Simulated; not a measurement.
The first iterations of a band of CH5BO + FH (10 atoms, charge 0, multiplicity 1).

Method: RKS PBE0/def2-mTZVP.

```json
{"movable images": "5", "climbing image": "yes", "spring": "5.0 eV/Å²", "optimiser": "quadratic models (default)", "start path": "through a guess of the saddle point", "force threshold": "0.05 eV/Å", "iteration limit": "10", "end points": "relaxed"}
```

Initial state:

```xyz
10
Properties=species:S:1:pos:R:3
B -0.049 -0.297 -0.304
H 0.140 -0.073 0.877
O 1.012 -0.684 -1.046
H 1.839 -0.728 -0.554
C -1.463 -0.165 -0.934
H -2.184 -0.795 -0.399
H -1.839 0.859 -0.825
H -1.488 -0.430 -1.992
F 0.232 2.320 1.859
H 0.151 1.444 1.547
```

Final state:

```xyz
10
Properties=species:S:1:pos:R:3
B 0.235 0.347 -0.737
H -0.466 0.725 2.956
O 1.335 -0.435 -0.868
H 1.129 -1.336 -1.136
C -1.247 -0.099 -0.978
H -1.360 -1.133 -1.313
H -1.830 0.020 -0.059
H -1.725 0.548 -1.721
F 0.481 1.606 -0.365
H -0.202 1.207 2.451
```

| iteration | highest image above the first end (eV) | largest band force component (eV/Å) |
| --- | --- | --- |
| 1 | 2.624 | 14.056 |
| 2 | 1.256 | 3.975 |
| 3 | 0.912 | 1.639 |

Question: Does the band converge within its limit, and where does its top end?

Answer: It did not converge within its limit. It ended after 10 iterations with the highest image 0.222 eV above the first end. The band didn't meet its force threshold, so its energies are provisional: the largest band force was still 0.78 eV/Å, and over the last iterations the top moved between 0.22 and 0.33 eV. The orbitals stay closed-shell, which can raise the energy where a bond breaks towards radicals; this wasn't checked here.

Run time: 4.5 min on 2 threads of Intel(R) Xeon(R) Platinum 8259CL CPU @ 2.50GHz (Skylake/Cascade Lake) (shared host), peak memory 0.2 GiB.
